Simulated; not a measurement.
The numbers below are computed, except where a source is named.
P3+, 12 electrons, occupied as [Ne] 3s1.5 3d0.5 (fractional occupations, a model configuration). Code: a radial shooting solver on a logarithmic mesh with Libxc functionals. Model: non-relativistic Kohn-Sham, TPSS, spin-unpolarised, spherical densities, point nucleus; meta-GGA in the generalised Kohn-Sham scheme.

Unscreened Slater integrals over Kohn-Sham orbitals (cm^-1). Empty in this configuration: 3p.

| integral | value |
|---|---|
| F0(3d,3d) | 89810 |
| F2(3d,3d) | 45044 |
| F4(3d,3d) | 28843 |
| F0(3d,3s) | 101110 |
| G2(3d,3s) | 46464 |
| F0(3d,2p) | 119440 |
| F2(3d,2p) | 16909 |
| G1(3d,2p) | 9826.4 |
| G3(3d,2p) | 5507.0 |
| F0(3d,2s) | 119380 |
| G2(3d,2s) | 7730.3 |
| F0(3d,3p) | 97424 |
| F2(3d,3p) | 48665 |
| G1(3d,3p) | 61120 |
| G3(3d,3p) | 37407 |
| F0(3s,3s) | 118120 |
| F0(3s,2p) | 155710 |
| G1(3s,2p) | 12184 |
| F0(3s,2s) | 154420 |
| G0(3s,2s) | 9694.0 |
| F0(3s,3p) | 112470 |
| G1(3s,3p) | 75610 |
| F0(2p,2p) | 417600 |
| F2(2p,2p) | 192740 |
| F0(2p,2s) | 397110 |
| G1(2p,2s) | 236200 |
| F0(2p,3p) | 145000 |
| F2(2p,3p) | 26174 |
| G0(2p,3p) | 10859 |
| G2(2p,3p) | 10784 |
| F0(2s,2s) | 383650 |
| F0(2s,3p) | 143340 |
| G1(2s,3p) | 8418.9 |
| F0(3p,3p) | 107640 |
| F2(3p,3p) | 55490 |

Derived for the open shells (J is the average intra-shell exchange parameter used in DFT+U). 3d: Racah B = F2/49 - 5 F4/441 = 592.3 cm^-1, C = 35 F4/441 = 2289 cm^-1, C/B = 3.87, F4/F2 = 0.640, J = (F2 + F4)/14 = 5278 cm^-1.

Run time: the calculation behind this took 0.12 s of wall time on one thread (processor not recorded).
